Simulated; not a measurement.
One change: `C[SiH2]C(F)(F)Cl` becomes `FC(F)([SiH3])Cl`.

PBE0-D4/def2-TZVP geometries, multiplicity 1. Each molecule was computed in one conformer, which needn't be the lowest.

| property | `C[SiH2]C(F)(F)Cl` |
| --- | --- |
| HOMO energy (PBE/def2-TZVPP) / eV | -7.31 |
| size of the dipole moment (B3LYP/def2-TZVPP) / D | 2.51 |
| size of the dipole moment (PBE/def2-TZVPP) / D | 2.38 |
| HOMO energy (ωB97M-V/def2-TZVPP) / eV | -10.95 |
| LUMO energy (ωB97M-V/def2-TZVPP) / eV | 1.98 |
| size of the dipole moment (ωB97M-V/def2-TZVPP) / D | 2.53 |

Task: What does the change do to each property? (An estimate is asked.)

Result: the program gave:
```
                                          property  `FC(F)([SiH3])Cl`  shift
                 HOMO energy (PBE/def2-TZVPP) / eV              -7.57  -0.26
  size of the dipole moment (B3LYP/def2-TZVPP) / D               1.94  -0.57
    size of the dipole moment (PBE/def2-TZVPP) / D               1.73  -0.65
             HOMO energy (ωB97M-V/def2-TZVPP) / eV             -11.21  -0.26
             LUMO energy (ωB97M-V/def2-TZVPP) / eV               1.53  -0.45
size of the dipole moment (ωB97M-V/def2-TZVPP) / D               1.97  -0.56
```

With PBE0 the HOMO falls by 0.27 eV and the LUMO falls by 0.50 eV, so the gap narrows by about 0.23 eV. PBE moves the HOMO by -0.26 eV and ωB97M-V by -0.26 eV. Dipoles are sizes alone; their direction can turn.

Positive LUMOs are unbound, so they and the gaps depend on the basis.

B3LYP here is the variant with VWN-RPA as its local correlation; programs differ in this.

Wall-clock times of runs on species here (8 to 11 atoms): PBE0-D4/def2-TZVPP single point (2 runs), 2.5 to 3.7 s each; B97M-V/def2-TZVPP single point, 8 s; wB97M-V/def2-TZVPP single point (2 runs), 9.5 to 12 s each; PBE0-D4/def2-TZVP relaxation (2 runs), 20 to 28 s each; PBE0-D4/def2-TZVP vibrational analysis, 3.2 min. They ran on 4 threads of AMD EPYC 7B13 or Arm Neoverse V1. The hosts were shared with other jobs. The program was a development build.
